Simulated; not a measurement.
The fermium ion Fm2+, configuration [Rn] 5f12. Method: scalar-relativistic Kohn-Sham, PBE, spin-polarised, spherical densities, point nucleus; open shells are filled with parallel spins first (spin-orbit coupling, left out, can overturn this in heavy ions); computed with a radial shooting solver on a logarithmic mesh with Libxc functionals.

Normalised radial functions P(r) = r R(r), r in bohr:

r,6p up,5f up
0.0005814,0.0013,0.0000
0.0006768,0.0017,0.0000
0.0007817,0.0021,0.0000
0.0009027,0.0026,0.0000
0.001051,0.0033,0.0000
0.001214,0.0041,0.0000
0.001402,0.0052,0.0000
0.001632,0.0065,0.0000
0.001885,0.0082,0.0000
0.002176,0.0102,0.0000
0.002513,0.0127,0.0000
0.002926,0.0160,0.0000
0.003379,0.0199,0.0000
0.003903,0.0246,0.0000
0.004543,0.0307,0.0000
0.005247,0.0378,0.0000
0.00606,0.0462,0.0000
0.007055,0.0568,0.0001
0.008147,0.0685,0.0001
0.009409,0.0819,0.0002
0.01095,0.0978,0.0003
0.01265,0.1141,0.0005
0.01461,0.1310,0.0009
0.01701,0.1483,0.0015
0.01964,0.1624,0.0025
0.02268,0.1724,0.0040
0.02641,0.1752,0.0066
0.0305,0.1674,0.0106
0.03522,0.1465,0.0167
0.041,0.1074,0.0265
0.04736,0.0536,0.0404
0.05469,-0.0142,0.0606
0.06316,-0.0899,0.0888
0.07353,-0.1665,0.1295
0.08492,-0.2203,0.1799
0.09807,-0.2392,0.2421
0.1142,-0.2062,0.3184
0.1319,-0.1196,0.3953
0.1523,0.0106,0.4674
0.1773,0.1652,0.5235
0.2047,0.2846,0.5411
0.2364,0.3329,0.5077
0.2752,0.2732,0.4038
0.3179,0.1120,0.2371
0.3671,-0.1127,0.0127
0.4274,-0.3430,-0.2629
0.4936,-0.4735,-0.5278
0.57,-0.4603,-0.7604
0.6636,-0.2767,-0.9366
0.7664,0.0175,-1.0197
0.8851,0.3539,-1.0212
1.03,0.6670,-0.9504
1.19,0.8627,-0.8376
1.374,0.9351,-0.7028
1.587,0.8926,-0.5641
1.848,0.7572,-0.4275
2.134,0.5857,-0.3148
2.464,0.4109,-0.2218
2.869,0.2535,-0.1456
3.313,0.1435,-0.0924
3.826,0.0717,-0.0547
4.455,0.0295,-0.0286
5.144,0.0107,-0.0139

6p up: eigenvalue -39.976 eV, 4 radial nodes at r = 0.0532, 0.151, 0.342, 0.760 bohr, <r> = 1.59 bohr, 90 % of the charge inside 2.31 bohr. 5f up: eigenvalue -20.226 eV, 1 radial node at r = 0.370 bohr, <r> = 1.10 bohr, 90 % of the charge inside 1.78 bohr.

Cost: the calculation behind this took 0.39 s of wall time on one thread (processor not recorded).
